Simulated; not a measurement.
`C[NH][AlH][SiH3]` + `[OH][SnH]([F])[F]` → `[OH][Sn]([F])([F])[SiH3]` + `C[NH][AlH2]` at 700 K and 1 bar (formal exchange of groups at the Si–Al bond).

Calculated with an electronic-structure code (gas phase, PBE0-D4/def2-TZVP geometries, no zero-point term in ΔE). CCSD(T)/CBS adds triple-zeta CCSD(T) − MP2 to the extrapolated MP2 energy (def2 sets, frozen cores). Elements past krypton have def2 core potentials. For Sn outer-core shells are correlated without core-valence functions, which leaves a few kJ/mol of doubt a bond. One conformer a species, not always the lowest.

```tsv
species	CCSD(T)/CBS energy (Eh)	H − E (kJ/mol)	S (J/(mol·K))
`C[NH][AlH][SiH3]`	-628.67306	311.9	494.9
`[OH][SnH]([F])[F]`	-490.06891	122.7	419.8
`[OH][Sn]([F])([F])[SiH3]`	-780.36593	196.9	532.4
`C[NH][AlH2]`	-338.38977	238.2	382.7
```

H − E and S are ideal-gas, rigid-rotor, harmonic terms from PBE0-D4/def2-TZVP, for one conformer and one mirror image of each species. 1 Eh = 2625.50 kJ/mol, R = 8.31446 J/(mol·K).

By hand: ΔE, ΔH, ΔS and ΔG.

ΔE = (-780.36593) + (-338.38977) − (-628.67306) − (-490.06891) = -0.01373 Eh = -36.0 kJ/mol. Δ(H − E) = 196.9 + 238.2 − 311.9 − 122.7 = 0.5, so ΔH = -35.5 kJ/mol. ΔS = 532.4 + 382.7 − 494.9 − 419.8 = 0.4 J/(mol·K). ΔG = -35.5 − 700 × (0.4)/1000 = -35.8 kJ/mol.

By hand: the equilibrium constant, and the temperature at which ΔG would vanish if ΔH and ΔS stayed fixed.

log₁₀ K = −ΔG/(RT ln 10) = 2.7. ΔH and −TΔS have one sign here, so there is no such temperature. One of them is within its doubt of zero, so this could turn.

The number of gas molecules stays the same, so ΔS is small and ΔH decides. A doubt of 5 kJ/mol in ΔE shifts log₁₀ K by 0.4 here. Other conformers and mirror images would add mixing entropy, several J/(mol·K) or more a flexible species. Modes under 60 cm⁻¹, often nearly free rotors, make the harmonic entropy too high. These are equilibria of isolated gas molecules and say nothing of rates. Largest T1 diagnostic: 0.015 (customary marks: 0.02 for closed shells, 0.045 for open ones).

Wall times of runs on species here (6 to 12 atoms): PBE0-D4/def2-TZVP relaxation (4 runs), 17 to 68 s each; PBE0-D4/def2-TZVP vibrational analysis (4 runs), 77 s to 4.3 min each. They ran on 2 to 4 threads of Arm Neoverse N1 or Intel Xeon Platinum 8375C (where recorded). Some hosts were shared, so the times are rough. The program was a development build.
